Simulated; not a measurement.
The numbers below are computed, except where a source is named.
All-electron atom: Fm47+ in [Kr] 4d10 4f7. Code: a radial shooting solver on a logarithmic mesh with Libxc functionals. Model: scalar-relativistic Kohn-Sham, LDA (Slater exchange, VWN5 correlation), spin-polarised, spherical densities, finite nucleus; open shells are filled with parallel spins first (spin-orbit coupling, left out, can overturn this in heavy ions); Fermi nuclear charge, rms radius 5.89 fm (estimated from 0.836 A^(1/3) + 0.57 fm).

Unscreened Slater integrals over Kohn-Sham orbitals (cm^-1). They are taken over the spin-up orbitals.

F0(4f,4f): 726580
F2(4f,4f): 388770
F4(4f,4f): 254740
F6(4f,4f): 186720
F0(4f,4d): 690370
F2(4f,4d): 343560
F4(4f,4d): 222950
G1(4f,4d): 349540
G3(4f,4d): 242130
G5(4f,4d): 178200
F0(4f,4p): 693810
F2(4f,4p): 350030
G2(4f,4p): 277050
G4(4f,4p): 203590
F0(4f,4s): 722250
G3(4f,4s): 259810
F0(4d,4d): 670870
F2(4d,4d): 341430
F4(4d,4d): 232150
F0(4d,4p): 673160
F2(4d,4p): 344320
G1(4d,4p): 430220
G3(4d,4p): 274710
F0(4d,4s): 696590
G2(4d,4s): 345710
F0(4p,4p): 677310
F2(4p,4p): 351870
F0(4p,4s): 700590
G1(4p,4s): 464490
F0(4s,4s): 727740

Derived for the open shells (J is the average intra-shell exchange parameter used in DFT+U). 4f: F4/F2 = 0.655, F6/F2 = 0.480, J = (286 F2 + 195 F4 + 250 F6)/6435 = 32250 cm^-1.

Time and hardware: the calculation behind this took 0.19 s of wall time on one thread (processor not recorded).
